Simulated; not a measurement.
Gas-phase electronic energies from the program, PBE0-D4/def2-TZVP geometries. CBS: MP2 limit from def2 TZ/QZ plus the TZ coupled-cluster correction, frozen cores. This one scheme is used for every species. Functionals use def2-TZVPP. One conformer a species, not always the lowest.

Reaction (substitution at a C–N bond): `FC[NH][AlH2]` + `CCO` → `CCOCF` + `[NH2][AlH2]`

```csv
level,ΔE (kJ/mol),difference from CCSD(T)/CBS
PBE-D4,-5.2,1.9
r2SCAN-D4,-10.1,-3.0
r2SCAN0-D4,-8.9,-1.8
CAM-B3LYP-D4,-9.6,-2.5
ωB97X-V,-9.1,-2.0
PBE-QIDH,-6.4,0.7
r2SCAN0,-8.8,-1.7
CAM-B3LYP,-9.7,-2.6
RPA@PBE/def2-TZVPP,-8.2,-1.1
MP2/def2-SVP,-8.5,-1.4
CCSD/def2-SVP,-9.3,-2.2
MP2/def2-TZVPP,-6.5,0.6
CCSD/def2-TZVPP,-7.9,-0.8
MP2/def2-QZVPP,-6.0,1.1
MP2/CBS(def2),-5.7,1.4
CCSD/CBS(def2),-7.0,0.1
CCSD(T)/CBS,-7.1,0
```

Largest T1 diagnostic among the species: 0.012.

In def2-TZVPP, CCSD(T) changes the Hartree–Fock value by +4.1 kJ/mol (the triples alone add −0.1 kJ/mol) and MP2 changes it by +5.6 kJ/mol. Leaving LDA and LC-ωPBE aside and taking each functional with its dispersion term where it has one, the values, not all of them listed here, spread over 7.5 kJ/mol, from B97M-V to revPBE-D4. LDA lies −3.1 kJ/mol from PBE without D4.

CCSD(T)/CBS has its own doubt, a few kJ/mol and more with outer-core shells, so smaller differences from it don't rank the levels.

Wall-clock times of runs on species here (6 to 12 atoms): revPBE-D4/def2-TZVPP single point (4 runs), 1.4 to 1.8 s each; PBE0-D4/def2-TZVP vibrational analysis (4 runs), 46 s to 1.7 min each. They ran on 2 to 4 threads of Arm Neoverse V2 (where recorded). Some hosts were shared, so the times are rough. The program was a development build.
